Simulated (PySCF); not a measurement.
## Working out the ionisation energy of W

W [Xe] 4f14 5d4 6s2 (5D) → W⁺ [Xe] 4f14 5d4 6s1 (6D). Computed with PySCF 2.14 in ANO-RCC-VDZP (7s6p4d2f1g, 68 functions), with the spin-free X2C one-electron Hamiltonian (Gaussian nucleus). Frozen: [Xe] 4f14. Energies in hartree (1 hartree = 27.21139 eV):

```
            part      W (lower)     W⁺ (upper)
             UHF  -16137.652431  -16137.430700
CCSD correlation      -0.073115      -0.028177
             (T)      -0.002776      -0.000186
```

Problem. What does Hartree-Fock give?

Solution. (-16137.430700) − (-16137.652431) = 0.221731 hartree = 6.034 eV.

Problem. What do CCSD and CCSD(T) give?

Solution. The CCSD correlation energies differ by 0.044938 hartree = 1.223 eV and the triples by 0.002590 hartree = 0.070 eV, so CCSD gives 7.257 eV and CCSD(T) 7.327 eV.

Measured between the centres of the two terms (NIST): 7.825 eV, so CCSD(T) (valence) is off by -0.498 eV.

A double-zeta basis recovers only part of the correlation energy.

What remains against the reference includes basis incompleteness, the frozen core and higher excitations.

Timing: of two of the runs behind this (PySCF), the shorter took 1.1 s of wall time and the longer 1.8 s, on one thread of Arm Neoverse N1. The hosts were shared with other jobs, which can slow a run. Work shared with other runs, such as the integrals, isn't counted.
